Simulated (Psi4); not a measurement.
Intended: C2H6N, charge -1, singlet, geometry from GFN2-xTB (a gas-phase anion, which may not be bound at this level), MP2/6-31G (Psi4 1.11).

Psi4 was given this input:
```
memory 2 GB

molecule mol {
-1 3
C 
C  1 1.538185
N  2 1.498090 1 108.634777
H  1 1.098558 2 110.741921 3 -172.216893
H  1 1.128995 4 106.349002 2 -127.313461
H  1 1.103347 4 106.913468 5 -112.133088
H  2 1.137590 3 103.100152 1 -110.902772
H  3 1.041148 2 112.298365 7 -64.604223
H  3 1.023516 8 104.505565 2 115.140461
}

set {
  basis 6-31g
  reference uhf
}

energy('mp2')
print_variables()
```

What the program printed (banner, timings and long lists left out):

```
    SCF Algorithm Type (re)set to DF.

   => Loading Basis Set <=

    Name: 6-31G
    Role: ORBITAL
    Keyword: BASIS

         ---------------------------------------------------------
                                   SCF
               by Justin Turney, Rob Parrish, Andy Simmonett
                          and Daniel G. A. Smith
                              UHF Reference
         ---------------------------------------------------------

  ==> Geometry <==

    Molecular point group: c1
    Full point group: C1

    Geometry (in Angstrom), charge = -1, multiplicity = 3:

       Center              X                  Y                   Z               Mass
    ------------   -----------------  -----------------  -----------------  -----------------
         C           -0.017817409212     0.529925867784    -1.147564033874    12.000000000000
         C           -0.017817409212     0.529925867784     0.390620966126    12.000000000000
         N           -0.017817409212    -0.889626218207     0.869312435925    14.003074004430
         H            0.121310573802     1.547816814676    -1.536628429498     1.007825032230
         H            0.764118399660    -0.111651875855    -1.649145632117     1.007825032230
         H           -0.984886971879     0.167313109850    -1.535717419992     1.007825032230
         H            1.017247671669     0.900563041136     0.682818454430     1.007825032230
         H            0.678593858224    -1.476621125674     0.364894471238     1.007825032230
         H           -0.924524528981    -1.286114726274     0.608038510346     1.007825032230

  Running in c1 symmetry.

  Rotational constants: A =      1.11886  B =      0.31019  C =      0.27273 [cm^-1]
  Rotational constants: A =  33542.52621  B =   9299.38268  C =   8176.36916 [MHz]
  Nuclear repulsion =   74.824397961556556

  Charge       = -1
  Multiplicity = 3
  Electrons    = 26
  Nalpha       = 14
  Nbeta        = 12

  ==> Algorithm <==

  SCF Algorithm Type is DF.
  DIIS enabled.
  MOM disabled.
  Fractional occupation disabled.
  Guess Type is SAD.
  Energy threshold   = 1.00e-08
  Density threshold  = 1.00e-08
  Integral threshold = 1.00e-12

  ==> Primary Basis <==

  Basis Set: 6-31G
    Blend: 6-31G
    Number of shells: 27
    Number of basis functions: 39
    Number of Cartesian functions: 39
    Spherical Harmonics?: false
    Max angular momentum: 1

   => Loading Basis Set <=

    Name: (6-31G AUX)
    Role: JKFIT
    Keyword: DF_BASIS_SCF

[...]
  @DF-UHF Final Energy:  -133.33026969412853
    Total Energy =                       -133.3302696941285319
[...]
 Magnitude           :                                                    1.4979953

 ------------------------------------------------------------------------------------

  //>>>>>>>>>>>>>>>>>>>>>>>>>>>>>>>>>>>//
  //               DFMP2               //
  //<<<<<<<<<<<<<<<<<<<<<<<<<<<<<<<<<<<//

   => Loading Basis Set <=

    Name: (6-31G AUX)
    Role: RIFIT
    Keyword: DF_BASIS_MP2

	 --------------------------------------------------------
	                          DF-MP2
	      2nd-Order Density-Fitted Moller-Plesset Theory

	        Rob Parrish, Justin Turney, Andy Simmonett,
	           Ed Hohenstein, and C. David Sherrill
	 --------------------------------------------------------

	 --------------------------------------------------------
	                 NBF =    39, NAUX =   252
	 --------------------------------------------------------
	   CLASS    FOCC     OCC    AOCC    AVIR     VIR    FVIR
	   ALPHA       0      14      14      25      25       0
	    BETA       0      12      12      27      27       0
	 --------------------------------------------------------

	-----------------------------------------------------------
	 ==================> DF-MP2 Energies <====================
	-----------------------------------------------------------
	 Reference Energy          =    -133.3302696941285319 [Eh]
	 Singles Energy            =      -0.0000000000000000 [Eh]
	 Same-Spin Energy          =      -0.0690861285994807 [Eh]
	 Opposite-Spin Energy      =      -0.2276086322064723 [Eh]
	 Correlation Energy        =      -0.2966947608059529 [Eh]
	 Total Energy              =    -133.6269644549344946 [Eh]
	-----------------------------------------------------------
	 ================> DF-SCS-MP2 Energies <==================
	-----------------------------------------------------------
	 SCS Same-Spin Scale       =       0.3333333333333333 [-]
	 SCS Opposite-Spin Scale   =       1.2000000000000000 [-]
	 SCS Same-Spin Energy      =      -0.0230287095331602 [Eh]
	 SCS Opposite-Spin Energy  =      -0.2731303586477667 [Eh]
	 SCS Correlation Energy    =      -0.2961590681809269 [Eh]
	 SCS Total Energy          =    -133.6264287623094447 [Eh]
	-----------------------------------------------------------

  Variable Map:
  ----------------------------------------------------------------------------
[...]
  Array Variable Map:
  ----------------------------------------------------------------------------
[...]
[...]
```

### Question
Diagnose this run.

### Answer
The multiplicity was typed as 3. The run ends without an error, but with the wrong result: -133.62696 Eh against -133.77206 Eh for the correct input (91.0 kcal/mol). Signs: MP2 correlation energy -0.2967 Eh in place of -0.3027 Eh. Mend: -1 1.
```diff
 molecule mol {
--1 3
+-1 1
 C 
   basis 6-31g
-  reference uhf
+  reference rhf
 }
```
